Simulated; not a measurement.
Question: Isoelectronic series with 77 electrons, each ion in its NIST ground configuration. All-electron calculation, Dirac Kohn-Sham, PBE, spin-unpolarised, spherical densities, finite nucleus; open shells are shared between the two j in proportion to 2j + 1; Fermi nuclear charge, rms radius of each element as measured or else 0.836 A^(1/3) + 0.57 fm. Program: a radial shooting solver on a logarithmic mesh with Libxc functionals. Total energies (hartree) and orbital eigenvalues (eV):

| ion | configuration | E (hartree) | 5d5/2 | 5d3/2 |
|---|---|---|---|---|
| Po7+ | [Xe] 4f14 5d9 | -22228.2916 | -118.2393 | -122.0870 |
| Fm23+ | [Xe] 4f14 5d9 | -34697.0878 | -633.3913 | -651.1022 |
| Hs31+ | [Xe] 4f14 5d9 | -42460.8236 | -1003.901 | -1034.214 |

Estimate the row of U15+ ([Xe] 4f14 5d9).

Answer: E (hartree) -28001.4293; 5d5/2 -336.9355; 5d3/2 -346.1526.

Time and hardware: 4 timed runs behind this took 0.13 to 0.14 s of wall time each, on one thread (processor not recorded).
